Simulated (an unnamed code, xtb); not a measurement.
One start, two levels: Si(Me)4 (intended: SMILES C[Si](C)(C)C), torsions set: C1-Si2-C3-H9 = 0 deg, C1-Si2-C4-H12 = -60 deg.

```xyz
17

C      0.7357    -1.4285    -1.0306
Si     0.0031     0.0010     0.0009
C     -1.9016    -0.1310     0.0084
C      0.6459    -0.1085     1.7933
C      0.5214     1.6682    -0.7707
H      0.4605    -2.3955    -0.6199
H      1.8204    -1.3821    -1.0580
H      0.3827    -1.3972    -2.0572
H     -2.2410    -0.9866    -0.5684
H     -2.3607     0.7548    -0.4208
H     -2.2882    -0.2429     1.0170
H      0.3624    -1.0483     2.2577
H      1.7291    -0.0385     1.8348
H      0.2446     0.6925     2.4075
H      1.6017     1.7776    -0.7920
H      0.1647     1.7579    -1.7927
H      0.1197     2.5068    -0.2098
```
Charge 0, spin multiplicity 1.

With GFN2-xTB as run in xtb 6.7.1 the first stationary point (first-order saddle, 104i cm⁻¹; C3v with one methyl group eclipsed, probably held by the symmetry of the start) lies 0.02 kcal/mol below the start; after following the imaginary mode down by a further 0.62 kcal/mol, the intended bonds are there; point group Td.

Task: What does PBE0/def2-TZVP, restricted as run in the unnamed code give from the same start?

Result: The same connectivity: the first stationary point (first-order saddle, 155i cm⁻¹; C3v with one methyl group eclipsed, probably held by the symmetry of the start) lies 1.00 kcal/mol below the start; after following the imaginary mode down by a further 1.41 kcal/mol, the intended bonds are there; point group Td.
Bond lengths (Å): C1–Si2 1.878, C1–H6 1.094, C1–H7 1.094, C1–H8 1.094, Si2–C3 1.878, Si2–C4 1.878, Si2–C5 1.878, C3–H9 1.094, C3–H10 1.094, C3–H11 1.094, C4–H12 1.094, C4–H13 1.094, C4–H14 1.094, C5–H15 1.094 (the first ones only); angles (°): Si2–C1–H6 111.2, Si2–C1–H7 111.2, Si2–C1–H8 111.2, H6–C1–H7 107.7, H6–C1–H8 107.7, H7–C1–H8 107.7, C1–Si2–C3 109.5, C1–Si2–C4 109.5, C1–Si2–C5 109.5, C3–Si2–C4 109.5, C3–Si2–C5 109.5, C4–Si2–C5 109.5, Si2–C3–H9 111.2, Si2–C3–H10 111.2 (the first ones only).  Bonds are judged by distance (1.2 times the sum of covalent radii, 1.32 for bridging hydrogen, 1.5 where pieces are held stiffly; atoms across a flat four-ring of two O, N, S or halogen bridges, and doubly bridged s-block atoms, are not joined).
